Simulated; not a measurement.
`[CH3][Ge]([NH2])([F])[F]` + `N#COCF` → `[NH2][Ge]([F])([F])[F]` + `CCOC#N`  (formal exchange of groups at a Ge–C bond)

Gas-phase electronic energies from the program, PBE0-D4/def2-TZVP geometries. CCSD(T)/CBS is the MP2 limit (def2-TZVPP, def2-QZVPP) plus CCSD(T) − MP2 in def2-TZVPP, frozen cores. This one scheme is used for every species. DFT in def2-TZVPP. B3LYP here is the variant with VWN-RPA as its local correlation; programs differ in this. For Ge outer-core shells are correlated without core-valence functions, which leaves a few kJ/mol of doubt a bond. Scalar relativity is left out up to krypton. One conformer a species, not always the lowest.

```json
{"level": "PBE-D4", "ΔE (kJ/mol)": "-86.7", "difference from CCSD(T)/CBS": "10.0"}
{"level": "r2SCAN-D4", "ΔE (kJ/mol)": "-96.6", "difference from CCSD(T)/CBS": "0.1"}
{"level": "PBE0-D4", "ΔE (kJ/mol)": "-90.7", "difference from CCSD(T)/CBS": "6.0"}
{"level": "B3LYP-D4", "ΔE (kJ/mol)": "-92.0", "difference from CCSD(T)/CBS": "4.7"}
{"level": "ωB97X-V", "ΔE (kJ/mol)": "-94.5", "difference from CCSD(T)/CBS": "2.2"}
{"level": "ωB97M-V", "ΔE (kJ/mol)": "-93.3", "difference from CCSD(T)/CBS": "3.4"}
{"level": "B2PLYP", "ΔE (kJ/mol)": "-97.6", "difference from CCSD(T)/CBS": "-0.9"}
{"level": "PBE", "ΔE (kJ/mol)": "-86.6", "difference from CCSD(T)/CBS": "10.1"}
{"level": "r2SCAN", "ΔE (kJ/mol)": "-96.6", "difference from CCSD(T)/CBS": "0.1"}
{"level": "PBE0", "ΔE (kJ/mol)": "-90.7", "difference from CCSD(T)/CBS": "6.0"}
{"level": "B3LYP", "ΔE (kJ/mol)": "-91.9", "difference from CCSD(T)/CBS": "4.8"}
{"level": "HF/def2-TZVPP", "ΔE (kJ/mol)": "-103.4", "difference from CCSD(T)/CBS": "-6.7"}
{"level": "MP2/def2-TZVPP", "ΔE (kJ/mol)": "-103.7", "difference from CCSD(T)/CBS": "-7.0"}
{"level": "SCS-MP2/def2-TZVPP", "ΔE (kJ/mol)": "-103.1", "difference from CCSD(T)/CBS": "-6.4"}
{"level": "CCSD/def2-TZVPP", "ΔE (kJ/mol)": "-98.1", "difference from CCSD(T)/CBS": "-1.4"}
{"level": "CCSD(T)/def2-TZVPP", "ΔE (kJ/mol)": "-97.7", "difference from CCSD(T)/CBS": "-1.0"}
{"level": "HF/def2-QZVPP", "ΔE (kJ/mol)": "-106.7", "difference from CCSD(T)/CBS": "-10.0"}
{"level": "MP2/def2-QZVPP", "ΔE (kJ/mol)": "-104.2", "difference from CCSD(T)/CBS": "-7.5"}
{"level": "SCS-MP2/def2-QZVPP", "ΔE (kJ/mol)": "-104.3", "difference from CCSD(T)/CBS": "-7.6"}
{"level": "HF/CBS(def2)", "ΔE (kJ/mol)": "-107.1", "difference from CCSD(T)/CBS": "-10.4"}
{"level": "MP2/CBS(def2)", "ΔE (kJ/mol)": "-102.7", "difference from CCSD(T)/CBS": "-6.0"}
{"level": "CCSD/CBS(def2)", "ΔE (kJ/mol)": "-97.1", "difference from CCSD(T)/CBS": "-0.4"}
{"level": "CCSD(T)/CBS", "ΔE (kJ/mol)": "-96.7", "difference from CCSD(T)/CBS": "0"}
```

Largest T1 diagnostic among the species: 0.014.

From PBE to PBE0 (25 % exact exchange), in def2-TZVPP and without D4, ΔE moves by −4.1 kJ/mol.

CCSD(T)/CBS has its own doubt, a few kJ/mol and more with outer-core shells, so smaller differences from it don't rank the levels.

Wall times of runs on species here (7 to 10 atoms): PBE-D4/def2-TZVPP single point (4 runs), 1.2 to 2.7 s each on 2 to 4 threads; B3LYP-D4/def2-TZVPP single point (4 runs), 2 to 5.5 s each on 2 to 4 threads; wB97X-V/def2-TZVPP single point (4 runs), 3.3 to 8.5 s each on 2 to 4 threads; MP2/def2-QZVPP single point (3 runs), 10 to 29 s each on 2 to 4 threads; PBE0-D4/def2-TZVP relaxation (4 runs), 11 to 26 s each on 2 to 4 threads; CCSD(T)/def2-TZVPP single point (4 runs), 11 s to 5 min each on 2 to 4 threads, plus one NVIDIA H100 GPU for one of the runs. They ran on various AMD EPYC and Arm Neoverse processors. The hosts and some GPUs were shared with other jobs. The program was a development build.
